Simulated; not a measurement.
Reactions of CH$_{8}$B$_{2}$Si (`BC(B)[SiH3]`).

Calculated with an electronic-structure code (gas phase, PBE0-D4/def2-TZVP geometries, no zero-point term in ΔE). CCSD(T)/CBS is the MP2 limit (def2-TZVPP, def2-QZVPP) plus CCSD(T) − MP2 in def2-TZVPP, frozen cores. This one scheme is used for every species. Functionals use def2-TZVPP. For Br, Ga outer-core shells are correlated without core-valence functions, which leaves a few kJ/mol of doubt a bond. Scalar relativity is left out up to krypton. One conformer a species, not always the lowest.

| reaction | CCSD(T)/CBS(def2) (kJ/mol) |
| --- | --- |
| `BC(B)[SiH3]` + `OC[SiH2]Cl` → `[SiH3]OC[SiH2]Cl` + `BCB` | -55 |
| `BC(B)[SiH3]` + `ClBCCl` → `BCBCl` + `BC([SiH3])Cl` | ? |
| `BC(B)[SiH3]` + `F[SiH2][S][AlH2]` → `B[S][AlH2]` + `BC([SiH3])[SiH2]F` | 1 |
| `BC(B)[SiH3]` + `[CH3][GaH][Cl]` → `[SiH3][GaH][Cl]` + `BC(B)C` | ? |
| `BC(B)[SiH3]` + HBr → `BC([SiH3])Br` + BH₃ | 103 |
| `BC(B)[SiH3]` + `C[SiH](O)P` → `O[SiH]([SiH3])P` + `BC(B)C` | ? |
| `BC(B)[SiH3]` + `N[SiH2]P` → `B[SiH](N)P` + `BC[SiH3]` | 45 |
| `BC(B)[SiH3]` + `C=C(O)[SiH3]` → `BOC(=C)[SiH3]` + `BC[SiH3]` | -107 |
| `BC(B)[SiH3]` + `[CH3][GaH][CH3]` → `B[CH2][GaH][CH3]` + `BC[SiH3]` | -7 |
| `BC(B)[SiH3]` + `[CH3][AlH][OH]` → `B[O][AlH][CH3]` + `BC[SiH3]` | -106 |

Q: Fill in the missing values. (An estimate is asked.)

A: The calculation gave: `BC(B)[SiH3]` + `ClBCCl` → `BCBCl` + `BC([SiH3])Cl`: +20.0 kJ/mol; `BC(B)[SiH3]` + `[CH3][GaH][Cl]` → `[SiH3][GaH][Cl]` + `BC(B)C`: +61.3 kJ/mol; `BC(B)[SiH3]` + `C[SiH](O)P` → `O[SiH]([SiH3])P` + `BC(B)C`: +89.1 kJ/mol.

Largest T1 diagnostic: 0.016, for `B[SiH](N)P`.

Wall times of runs on species here (2 to 13 atoms): PBE0-D4/def2-TZVPP single point (27 runs), 0.45 to 7.5 s each; MP2/def2-QZVPP single point (24 runs), 9.5 to 49 s each; PBE0-D4/def2-TZVP relaxation (27 runs), 2 s to 2.7 min each; PBE0-D4/def2-TZVP vibrational analysis (21 runs), 3.5 s to 4.4 min each. They ran on 2 to 4 threads of various AMD EPYC, Arm Neoverse and Intel Xeon processors (where recorded). Some hosts were shared with other jobs. The program was a development build.
